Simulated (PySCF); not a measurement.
Someone meant to run M06/cc-pVDZ run with PySCF on Li2, charge +1, doublet, at a GFN2-xTB geometry (such geometries of metal compounds can be far from the true shape) (a state made from the parent by changing its charge; the spin is typed, not shown lowest).

Here is a job for PySCF.
```python
from pyscf import gto, scf, dft

mol = gto.Mole()
mol.atom = '''
Li   -0.00000000   -0.00000000   -1.37032182
Li    0.00000000    0.00000000    1.37032182
Li    0.00000000    0.00000000    1.37032182
'''
mol.basis = 'cc-pvdz'
mol.charge = 1
mol.spin = 1
mol.verbose = 4
mol.build()

mf = dft.UKS(mol)
mf.xc = 'm06'
mf.kernel()
mf.analyze()
```

It wrote (shortened):

```
Traceback (most recent call last):
  File "input.py", line 13, in <module>
  File "site-packages/pyscf/gto/mole.py", line 2604, in build
  File "site-packages/pyscf/gto/mole.py", line 2392, in nelec
RuntimeError: Electron number 8 and spin 1 are not consistent
Note mol.spin = 2S = Nalpha - Nbeta, not 2S+1
```

Find the mistake and give the fix.

The line of atom 2 was pasted twice. The program stops before any SCF cycle: `RuntimeError: Electron number 8 and spin 1 are not consistent`. Mend: delete the second copy.
```diff
 mol.atom = '''
-Li   -0.00000000   -0.00000000   -1.37032182
-Li    0.00000000    0.00000000    1.37032182
-Li    0.00000000    0.00000000    1.37032182
+    Li   -0.000000   -0.000000   -1.370322
+    Li    0.000000    0.000000    1.370322
 '''
```
The mended run converges to -14.81330 Eh.
